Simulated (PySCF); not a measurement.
FOS, SMILES O=[S]F (connectivity only; charge and spin as stated), charge -1, multiplicity 1. Heavy atoms are numbered as in [O:1]=[S:2][F:3].

Geometry optimised at PBE0-D3(BJ)/def2-TZVPD. The spin state was assumed, not searched. The isomer is the one that the SMILES or the coordinates give; other isomers of the formula were not compared.

Level of theory: PySCF with B3LYP/def2-TZVPD.

Mulliken values depend strongly on the basis, most of all with diffuse functions as here. ESP charges are fitted to the potential on shells at 1.4 to 2.0 van der Waals radii. Atomic charges (e), one atom of each kind:

| atom | ESP fit | meta-Löwdin | IAO | Mulliken |
|---|---|---|---|---|
| O1 | -0.42 | -0.87 | ? | -0.57 |
| S2 | -0.32 | 0.42 | ? | -0.06 |
| F3 | -0.27 | -0.55 | ? | -0.37 |

**Question.** Fill in the missing entries. (The exact figures need the calculation; the answer reports its results.)

**Answer.** 
- O1, IAO: -0.97
- S2, IAO: 0.54
- F3, IAO: -0.58
